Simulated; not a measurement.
A set of 12 reactions (ligand exchange), with CCSD(T)/CBS values in kJ/mol:

```csv
reaction,ΔE
`[SiH3]C1BN1` + `[NH2][Sc]([OH])[O][SiH3]` → `[NH2][Sc]([O][SiH3])[O][SiH3]` + `B1CN1`,-117.7
`C#[C][SnH]([CH3])[F]` + CH₃SH → `C[S][SnH]([CH3])[F]` + `C#C`,-47.4
`C#C[Si](C)(C)Cl` + HCl → `C#C[Si](C)(Cl)Cl` + CH₄,-97.3
`NB[SiH2]O` + `N[SiH](O)O` → `O[SiH2]N[SiH](O)O` + `BN`,-108.7
`BC[SiH2]F` + `C=N` → `C=N[SiH2]F` + `BC`,-32.0
`[Cl][Al]([Cl])[SeH]` + PH₃ → `P[SeH]` + `[Cl][AlH][Cl]`,104.8
`[OH][SnH2][AlH2]` + `[OH][GaH2]` → `[AlH2][O][GaH2]` + `[OH][SnH3]`,-111.1
`BC(=O)N=C` + `C=CN[SiH3]` → `BN([SiH3])C=C` + `C=NC=O`,-140.4
`B[CH2][GaH][CH3]` + `OCO` → `[CH3][GaH][O]CO` + `BC`,-50.9
`CB1O[SiH]1[GeH3]` + `C[SiH2]O` → `C[SiH2][O][GeH3]` + `CB1O[SiH2]1`,-16.0
`OB(F)[SiH2]S` + `O[SiH3]` → `OB(F)O[SiH3]` + `[SiH3]S`,-149.0
`[SiH3][CH2][InH2]` + `N=C(O)O` → `N=C(O)[O][InH2]` + `C[SiH3]`,-71.0
```

Program: an electronic-structure code. Geometries: PBE0-D4/def2-TZVP. ΔE: electronic, gas phase. CCSD(T)/CBS adds triple-zeta CCSD(T) − MP2 to the extrapolated MP2 energy (def2 sets, frozen cores). This one scheme is used for every species. DFT in def2-TZVPP. B3LYP here is the variant with VWN-RPA as its local correlation; programs differ in this. Elements past krypton have def2 core potentials. For Ga, Ge, In, Sc, Se, Sn outer-core shells are correlated without core-valence functions, which leaves a few kJ/mol of doubt a bond. Scalar relativity is left out up to krypton. One conformer a species, not always the lowest. Close contacts that the SMILES don't draw, and that count in the energies: O···B 1.66 Å in `BC(=O)N=C`; O···Ga 2.20 Å in `[CH3][GaH][O]CO`.

**Question.** Give the mean, mean absolute and largest difference (level minus CCSD(T)/CBS, kJ/mol) for: PBE-D4, r2SCAN-D4, B3LYP-D4, ωB97X-V, ωB97M-V, B2PLYP, PBE0, B3LYP, MP2/def2-TZVPP, SCS-MP2/def2-TZVPP, HF/def2-QZVPP, MP2/def2-QZVPP, SCS-MP2/def2-QZVPP, HF/CBS(def2). (Best estimate.)

**Answer.** The calculation gave: 
| level | mean | mean absolute | largest |
| --- | --- | --- | --- |
| PBE-D4 | 10.0 | 12.2 | 34.8 |
| r2SCAN-D4 | 1.4 | 4.9 | 27.9 |
| B3LYP-D4 | -1.7 | 3.7 | 11.1 |
| ωB97X-V | -0.4 | 4.0 | 11.4 |
| ωB97M-V | -0.4 | 3.8 | 11.2 |
| B2PLYP | -2.4 | 4.7 | 9.4 |
| PBE0 | 7.2 | 8.2 | 26.6 |
| B3LYP | -0.4 | 5.2 | 18.0 |
| MP2/def2-TZVPP | -1.9 | 4.9 | -11.7 |
| SCS-MP2/def2-TZVPP | -4.5 | 6.7 | -15.0 |
| HF/def2-QZVPP | -14.5 | 16.5 | -31.2 |
| MP2/def2-QZVPP | -2.1 | 3.5 | -7.7 |
| SCS-MP2/def2-QZVPP | -4.7 | 5.6 | -13.0 |
| HF/CBS(def2) | -14.7 | 16.7 | -31.3 |

The largest T1 diagnostic in the set is 0.018, for `BC(=O)N=C` (customary mark 0.02).

CCSD(T)/CBS is a level of theory with its own doubt, and the functionals carry their triple-zeta basis error, so these figures describe this set and don't rank the functionals.

Wall-clock times of runs on species here (2 to 14 atoms): PBE-D4/def2-TZVPP single point (47 runs), 0.25 to 9.5 s each on 2 to 4 threads, plus one NVIDIA H100 GPU for 6 of the runs; wB97X-V/def2-TZVPP single point (47 runs), 0.6 to 18 s each on 2 to 4 threads, plus one NVIDIA H100 GPU for 6 of the runs; CCSD(T)/def2-TZVPP single point (47 runs), 0.25 s to 5.8 min each on 2 to 4 threads, plus one NVIDIA H100 GPU for 9 of the runs; PBE0-D4/def2-TZVP vibrational analysis (42 runs), 1.5 s to 4.2 min each on 2 to 4 threads, plus one NVIDIA H100 GPU for 7 of the runs. They ran on various AMD EPYC, Arm Neoverse and Intel Xeon processors (where recorded). Some hosts and some GPUs were shared with other jobs. The program was a development build.
